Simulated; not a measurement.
All-electron atom: Ar in [Ne] 3s2 3p5.75 4p0.25 (fractional occupations, a model configuration).

Calculated with a radial shooting solver on a logarithmic mesh with Libxc functionals: non-relativistic Kohn-Sham, PBE, spin-polarised, spherical densities, point nucleus; open shells are filled with parallel spins first.

Energy parts (eV):
| part | energy |
|---|---|
| total | -14347.078 |
| kinetic | 14330.578 |
| electron-nucleus | -34105.732 |
| Hartree | 6260.747 |
| exchange-correlation | -832.670 |

Orbitals (lengths in bohr, moments of r in powers of bohr; r(max) is where P^2 peaks; r(90%) holds 90 % of the orbital's charge):
orbital  occ.  eigenvalue (eV)   r(max)   <1/r>      <r>  r(90%)
1s up       1        -3109.187  0.05653   17.55  0.08620   0.154
1s down     1        -3109.140  0.05653   17.55  0.08620   0.154
2s up       1        -297.2801   0.3406   3.525   0.4163   0.650
2s down     1        -297.2388   0.3406   3.524   0.4163   0.650
2p up       3        -232.3359   0.2816   3.443   0.3774   0.625
2p down     3        -232.2757   0.2817   3.443   0.3774   0.625
3s up       1         -26.4217    1.179  0.9885    1.403    2.13
3s down     1         -26.1643    1.179  0.9878    1.404    2.13
3p up       3         -12.5023    1.285  0.8404    1.633    2.58
3p down  2.75         -12.2649    1.286  0.8389    1.636    2.58
4p up    0.25          -0.5832    9.674  0.1086    11.18    17.0

The highest occupied level is 4p up at -0.583 eV. The density falls to 0.001 e/bohr^3 at r = 3.67 bohr. Spin moment in Bohr magnetons: 0.5. Summed over all electrons, <r^2> = 60.47 bohr^2, which gives a Langevin (diamagnetic) susceptibility term of -47.9 x 10^-6 cm^3/mol. The spin density at the nucleus is -0.00261 e/bohr^3 (1s -0.03312, 2s 0.01499, 3s 0.01552), a Fermi contact field of -0.137 T. Virial ratio -V/T = 2.00115.

The calculation behind this took 0.22 s of wall time on one thread (processor not recorded).
